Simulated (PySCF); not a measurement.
F2Sn, singlet, at a GFN2-xTB geometry (such geometries of metal compounds can be far from the true shape) (core potentials on Sn); HF/def2-SVP, IEF-PCM(water) (PySCF).

Here is a job for PySCF.
```python
from pyscf import gto, scf, solvent

mol = gto.M(
    atom='''
Sn    0.038386   -0.023092    0.340662
F     0.688704    1.477257   -0.940111
F    -0.901958   -1.348966   -0.952455
''',
    basis='def2-svp',
    ecp={'Sn': 'def2-svp'},
    charge=0,
    spin=0,
    verbose=4,
)

mf = scf.RHF(mol)
mf = mf.PCM()
mf.with_solvent.method = 'IEF-PCM'
mf.with_solvent.eps = 78.3553
mf.kernel()
```

It wrote (shortened):

```
PySCF version 2.14.0

[INPUT] verbose = 4
[INPUT] num. atoms = 3
[INPUT] num. electrons = 40
[INPUT] charge = 0
[INPUT] spin (= nelec alpha-beta = 2S) = 0
[INPUT] symmetry False subgroup None
[INPUT] Mole.unit = angstrom
[INPUT] Symbol           X                Y                Z      unit          X                Y                Z       unit  Magmom
[INPUT]  1 Sn     0.038386000000  -0.023092000000   0.340662000000 AA    0.072539027018  -0.043637555668   0.643757881047 Bohr   0.0
[INPUT]  2 F      0.688704000000   1.477257000000  -0.940111000000 AA    1.301461940892   2.791611145597  -1.776552316691 Bohr   0.0
[INPUT]  3 F     -0.901958000000  -1.348966000000  -0.952455000000 AA   -1.704453595860  -2.549176291350  -1.799879095973 Bohr   0.0

nuclear repulsion = 114.104571010297
number of shells = 22
number of NR pGTOs = 109
number of NR cGTOs = 54
basis = def2-svp
ecp = {'Sn': 'def2-svp'}

******** <class 'pyscf.solvent._attach_solvent.PCMRHF'> ********
method = PCMRHF
initial guess = minao
damping factor = 0
level_shift factor = 0
DIIS = <class 'pyscf.scf.diis.CDIIS'>
diis_start_cycle = 1
diis_space = 8
diis_damp = 0
SCF conv_tol = 1e-09
SCF conv_tol_grad = None
SCF max_cycles = 50
direct_scf = True
direct_scf_tol = 1e-13
******** <class 'pyscf.solvent.pcm.PCM'> (In testing) ********

WARN: PCM is an experimental feature. It is still in testing.
Features and APIs may be changed in the future.

lebedev_order = 29 (302 grids per sphere)
eps = 78.3553
frozen = False
Set gradient conv threshold to 3.16228e-05
Initial guess from minao.
PCM E_diel = -0.222311056217178
Solvent Energy = -0.222311056217178
init E= -388.522025656988
  HOMO = -0.683860485381896  LUMO = -0.345198784264447  gap/eV = 9.21545
PCM E_diel = -0.032872388961812
Solvent Energy = -0.032872388961812
cycle= 1 E= -411.844832424018  delta_E= -23.3  |g|= 1.31  |ddm|= 5.98
  HOMO = -0.318166464998448  LUMO = 0.0595718857567853  gap/eV = 10.27878
PCM E_diel = -0.0256400590214565
Solvent Energy = -0.0256400590214565
cycle= 2 E= -412.118776097584  delta_E= -0.274  |g|= 0.407  |ddm|= 2.36
  HOMO = -0.405343852629343  LUMO = 0.0172181593552487  gap/eV = 11.49850
PCM E_diel = -0.0285924938368902
Solvent Energy = -0.0285924938368902
cycle= 3 E= -412.13722444003  delta_E= -0.0184  |g|= 0.104  |ddm|= 0.238
  HOMO = -0.409461769467786  LUMO = 0.0107280360219377  gap/eV = 11.43395
PCM E_diel = -0.0268727532573599
Solvent Energy = -0.0268727532573599
cycle= 4 E= -412.139010682091  delta_E= -0.00179  |g|= 0.0263  |ddm|= 0.0883
  HOMO = -0.411363593970229  LUMO = 0.0102087305234306  gap/eV = 11.47157
PCM E_diel = -0.0268370104051018
Solvent Energy = -0.0268370104051018
cycle= 5 E= -412.139209368237  delta_E= -0.000199  |g|= 0.00507  |ddm|= 0.042
  HOMO = -0.411957277176327  LUMO = 0.00955982069633521  gap/eV = 11.47006
PCM E_diel = -0.0265603784078039
Solvent Energy = -0.0265603784078039
cycle= 6 E= -412.139238712222  delta_E= -2.93e-05  |g|= 0.00123  |ddm|= 0.0253
  HOMO = -0.411765651276763  LUMO = 0.00966969922003713  gap/eV = 11.46784
PCM E_diel = -0.0265009993531548
Solvent Energy = -0.0265009993531548
cycle= 7 E= -412.139240118855  delta_E= -1.41e-06  |g|= 0.000305  |ddm|= 0.00413
  HOMO = -0.411745595686511  LUMO = 0.00966326259505479  gap/eV = 11.46712
PCM E_diel = -0.0264859123232301
Solvent Energy = -0.0264859123232301
cycle= 8 E= -412.139240200297  delta_E= -8.14e-08  |g|= 4.18e-05  |ddm|= 0.000951
  HOMO = -0.41174027100071  LUMO = 0.00966379285253183  gap/eV = 11.46699
PCM E_diel = -0.026486331801921
Solvent Energy = -0.026486331801921
cycle= 9 E= -412.139240201501  delta_E= -1.2e-09  |g|= 7.6e-06  |ddm|= 8.27e-05
  HOMO = -0.411739293733319  LUMO = 0.0096638087565637  gap/eV = 11.46696
PCM E_diel = -0.0264863651148682
Solvent Energy = -0.0264863651148682
cycle= 10 E= -412.139240201538  delta_E= -3.69e-11  |g|= 2.09e-06  |ddm|= 1.65e-05
  HOMO = -0.411739153615528  LUMO = 0.00966384682457644  gap/eV = 11.46696
PCM E_diel = -0.0264863761366717
Solvent Energy = -0.0264863761366717
Extra cycle  E= -412.139240201541  delta_E= -2.96e-12  |g|= 1.09e-06  |ddm|= 2.95e-06
converged SCF energy = -412.139240201541
```
